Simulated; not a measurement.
The thorium ion Th54+, configuration [Kr]. Calculated with a radial shooting solver on a logarithmic mesh with Libxc functionals: non-relativistic Kohn-Sham, LB94 model potential, spin-polarised, spherical densities, point nucleus; relativity is left out, which matters for an element this heavy.

Normalised radial functions P(r) = r R(r), r in bohr:

r	3p
0.0007966	0.0046
0.001013	0.0073
0.001287	0.0117
0.001637	0.0186
0.002064	0.0290
0.002624	0.0457
0.003336	0.0715
0.00424	0.1108
0.00539	0.1699
0.006853	0.2568
0.008711	0.3809
0.01107	0.5514
0.01408	0.7736
0.0179	1.0411
0.02275	1.3251
0.02869	1.5554
0.03648	1.6443
0.04637	1.4453
0.05895	0.8402
0.07494	-0.1762
0.09526	-1.3973
0.1211	-2.4055
0.154	-2.7654
0.1957	-2.3374
0.2488	-1.4426
0.3138	-0.6445
0.3989	-0.1845
0.5071	-0.0313
0.6446	-0.0027
0.8195	-0.0001
1.042	0.0000

3p: eigenvalue -6701.0 eV, 1 radial node at r = 0.0722 bohr, <r> = 0.163 bohr, 90 % of the charge inside 0.241 bohr.

Timing: the calculation behind this took 0.13 s of wall time on one thread (processor not recorded).
